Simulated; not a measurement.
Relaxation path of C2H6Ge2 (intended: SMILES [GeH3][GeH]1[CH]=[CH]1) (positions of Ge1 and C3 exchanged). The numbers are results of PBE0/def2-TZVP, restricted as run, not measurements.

Start geometry, after the exchange:
```xyz
10

Ge    -1.7471    -0.1393    -0.7339
Ge    -0.3827     0.8624    -0.0791
C      1.7652    -0.1912    -0.1282
C     -1.5508    -0.2874     0.7003
H      1.7171    -1.4086    -1.0864
H      2.1347    -0.6707     1.2987
H      2.8266     0.8220    -0.6275
H     -0.5857     2.2155     0.6492
H     -2.3097    -0.4350    -1.6124
H     -1.8676    -0.7678     1.6193
```
Charge 0, spin multiplicity 1.

Energy above the end point at the optimiser's evaluations (trial steps that it rejected included):

(evaluation, kcal/mol): (1, 368.28); (2, 178.35); (3, 64.23); (4, 19.40); (5, 6.96); (7, 0.83); (8, 1.10); (9, 0.39); (10, 0.32); (11, 0.24); (12, 0.23); (13, 0.11); (14, 0.04); (15, 0.16); (16, 0.03); (18, 0.01); (19, 0.00); (20, 0.00); (21, 0.00); (22, 0.00)…

Distances along the way (Å):

| evaluation | Ge1–H5 | Ge1–H6 | Ge1–H7 | C3–C4 |
|---|---|---|---|---|
| 1 | 3.71 | 4.41 | 4.67 | 3.42 |
| 5 | 3.58 | 4.33 | 4.50 | 3.40 |
| 9 | 3.79 | 4.45 | 4.54 | 3.40 |
| 13 | 3.81 | 4.59 | 4.42 | 3.40 |
| 17 | 3.80 | 4.63 | 4.30 | 3.41 |
| 22 | 3.80 | 4.63 | 4.28 | 3.41 |

Outcome: it does not return to the intended molecule but keeps the bonding that the exchange gave it (a methyl group on a Ge–Ge–C ring), SMILES [H][Ge]1=[CH][Ge@H]1[CH3]; minimum (C1). Another start of this set ends 14.7 kcal/mol lower at this level (bonds 1 C–C, 1 C–Ge, 3 C–H, 1 Ge–Ge, 2 terminal Ge–H and one H bridging the two Ge; C1).
